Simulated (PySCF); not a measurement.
Members of one family of related compounds. The calculation used PySCF 2.14.0, density-fitted response routines, TDDFT CAM-B3LYP/def2-SVPD, vertical, gas phase, core orbitals frozen in the response. Geometries: PBE0-D3(BJ)/def2-SVP; one conformer of each isolated species. Triplets are in the Tamm–Dancoff approximation. Relativistic effects are left out although some hold elements past zinc.

Question: Rank by computed lowest singlet excitation energy, lowest first.
A. `[SiH](F)(F)F` (SiHF3)
B. `[SiH](OCC)(OCC)OCC` (SiH(OEt)3)
C. `C(C)(N[SiH](NC(C)C)NC(C)C)C` (SiH(NHiPr)3)
D. `[SiH](Br)(Br)Br` (SiHBr3)

Answer: C (6.02 eV), D (6.15 eV), B (7.98 eV), A (10.66 eV).

```tsv
SMILES	S1 (eV)	gap (eV)	T1 (eV)	LUMO (eV)	first f ≥ 0.01 (nm)	S1 mainly
[H][Si](NC(C)C)(NC(C)C)NC(C)C	6.02	8.76	5.84	1.21	206	H→L (62%)
[H][Si](Br)(Br)Br	6.15	9.52	5.74	-0.37	190	H→L (93%)
[H][Si](OCC)(OCC)OCC	7.98	10.90	7.75	1.36	155	H-1→L (38%)
[H][Si](F)(F)F	10.66	14.05	9.67	1.09	116	H→L+1/L+2 (≥92%)
```

H and L stand for HOMO and LUMO. A slash joins orbitals within 0.01 eV of each other, whose weights are summed (≥ marks a lower bound).

- `[H][Si](NC(C)C)(NC(C)C)NC(C)C`: Löwdin shares by element: HOMO nitrogen 58%, silicon 9% (atoms not listed hold the other 34%); LUMO hydrogen 13% or more, silicon 9% (atoms not listed hold the other 78%).
- `[H][Si](Br)(Br)Br`: Löwdin shares by element: HOMO bromine 100%; LUMO bromine 73%, silicon 21%.
- `[H][Si](OCC)(OCC)OCC`: Löwdin shares by element: HOMO (one of a set within 0.03 eV) oxygen 43% or more, silicon 11%, hydrogen 10% or more (atoms not listed hold the other 35%); LUMO carbon 22% or more, silicon 16% (atoms not listed hold the other 61%).
- `[H][Si](F)(F)F`: Löwdin shares by element: HOMO hydrogen 32%, silicon 28%, fluorine 26% or more; LUMO silicon 67%, fluorine 29%.

Run times: 4 timed runs behind this (TDDFT CAM-B3LYP/def2-SVPD; inputs of 5 to 38 atoms) took 5.8 s to 4.5 min of wall time each, on 1 to 2 threads of AMD EPYC 9R45 or Intel Xeon Platinum 8375C (where recorded). Some hosts were shared with other jobs.
